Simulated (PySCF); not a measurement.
**Which determinant of At2 lies lowest?**

Unrestricted PBE0; basis At cc-pVDZ-PP with ECP60; scalar-relativistic core potentials; PySCF 2.14. Outer shells of the fragments: At 5d10 6s2 6p5; At 5d10 6s2 6p5.

Followed along the bond (rough minima from three points):

```csv
2Ms+1,unpaired,⟨S²⟩ at the start,R at minimum (Å),Te (eV)
1,none,0.00,2.89,0.00
3,"σ ↑, π ↑",2.00,none in the scan,≤ 1.01
1,"σ ↑, π ↓",1.00,none in the scan,≤ 1.21
```

Solutions found at the starting distance of 2.850 Å, counted from the lowest of them; the search is not exhaustive and high or unbound solutions are not listed, so other states can lie among these:

```csv
2Ms+1,unpaired,term,E (eV),⟨S²⟩,⟨Lz²⟩
1,none,¹Σ⁺,0.00,0.00,0.00
3,"σ ↑, π ↑",³Π,1.35,2.00,1.00
1,"σ ↑, π ↓",mixed,1.55,1.00,1.00
3,π ↑↑,³Σ⁻,3.51,2.00,0.00
1,π ↑↓,mixed,3.72,1.00,2.01
3,σ ↑↑,³Σ⁺,3.93,2.00,0.00
1,none,mixed,4.35,0.00,2.00
3,π ↑↑,mixed,4.64,2.00,2.01
```

A term symbol is given only where ⟨S²⟩ and ⟨Lz²⟩ are close to those of a pure state; real π, δ and φ orbitals otherwise mix terms, and g/u labels are left off.

Spin–orbit coupling is left out, which matters for elements this heavy, above all for dissociation energies. Counting both spins, an empty level lies below a filled one in some of these solutions, because spin and occupation are held.

Run time: the PySCF run behind this (2 atoms in its input) needed 11 s of wall time on one thread of Arm Neoverse N1. The host was shared with other jobs.
